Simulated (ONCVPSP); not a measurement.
# neptunium: one change to an ONCV potential, before and after

ONCVPSP 4.0.1 input, shortened (lines: element, Z, core and valence counts, functional; n l f; lmax; l rc ep ncon nbas qcut; lloc lpopt rc5 dvloc0; l nproj debl; icmod fcfact rcfact), LDA (Perdew-Zunger), non-relativistic:

```
  Np 93.00   13    5        3      upf
    1    0    2.00
    2    0    2.00
    2    1    6.00
    3    0    2.00
    3    1    6.00
    3    2   10.00
    4    0    2.00
    4    1    6.00
    4    2   10.00
    4    3   14.00
    5    0    2.00
    5    1    6.00
    5    2   10.00
    5    3    4.00
    6    0    2.00
    6    1    6.00
    6    2    2.00
    7    0    1.00
    3
    0    3.10    0.00    3    6    4.60
    1    3.20    0.00    4    7    5.20
    2    3.65    0.00    4    9    4.30
    3    1.10    0.00    4    7    9.60
    4    5    1.00    0.00
    0    2    3.30
    1    2    3.30
    2    2    2.70
    3    2    0.40
    0    0.00    0.00
```

Change: reference 5f4 6s2 6p6 6d1 7s1. In the p channel the program set the typed energies aside and used -1.051, 0.050 Ha. In the f channel the program set the typed energies aside and used -0.623, 0.250 Ha.

Cutoffs: the cutoffs (Ha) at which the residual kinetic energy of the hardest occupied pseudo-wave falls to 1 and 0.1 mHa per electron; they do not see the model core or the augmentation charge, which bear on the density cutoff. Errors are all-electron minus pseudo energies relative to the spin-unpolarised reference configuration.

Question: What does the change do?

Answer: The potential gets neither clearly harder nor softer (145 Ha and 170 Ha → 145 Ha and 170 Ha); both files keep a bound ghost (p, s); the lowest positive-energy flag moves from d at 16.3 eV to d at 9.5 eV; the range in which the f phases agree widens (upper end 3.9 → at the end of the scan).

| quantity | base | changed |
| --- | --- | --- |
| cutoff, loose | 145 Ha | 145 Ha |
| cutoff, tight | 170 Ha | 170 Ha |
| loose cutoff by channel | s 5.6 Ha, p 4.6 Ha, d 5.1 Ha, f 145 Ha | s 5.6 Ha, p 4.6 Ha, d 5.2 Ha, f 145 Ha |
| bound ghosts | s, p | s, p |
| GHOST(+) flags under 300 eV | d at 16.3 eV, s at 27.0 eV, f at 117.1 eV | d at 9.5 eV, s at 21.2 eV |
| largest error over its own tests, meV | -14 | +4.5 |
| s: phases at 3.15 bohr within 0.05 rad from the reference energy up to (Ha; the scan ends near 5) | 0.9 | 0.7 |
| p: phases at 3.24 bohr within 0.05 rad from the reference energy up to (Ha; the scan ends near 5) | 3.2 | 2.3 |
| d: phases at 3.70 bohr within 0.05 rad from the reference energy up to (Ha; the scan ends near 5) | 0.5 | 0.3 |
| f: phases at 1.12 bohr within 0.05 rad from the reference energy up to (Ha; the scan ends near 5) | 3.9 | to the end of the scan |

 A true bound ghost makes a file unfit for plane-wave use even where its test errors are small: the radial tests pick states by their node count and pass the ghost by.

The phases are scanned on a grid, which can step over a narrow ghost, so a range of agreement may be shorter than given.

Of two timed runs behind this, the shorter took 6.9 s of wall time and the longer 7.1 s, on one thread (processor not recorded).
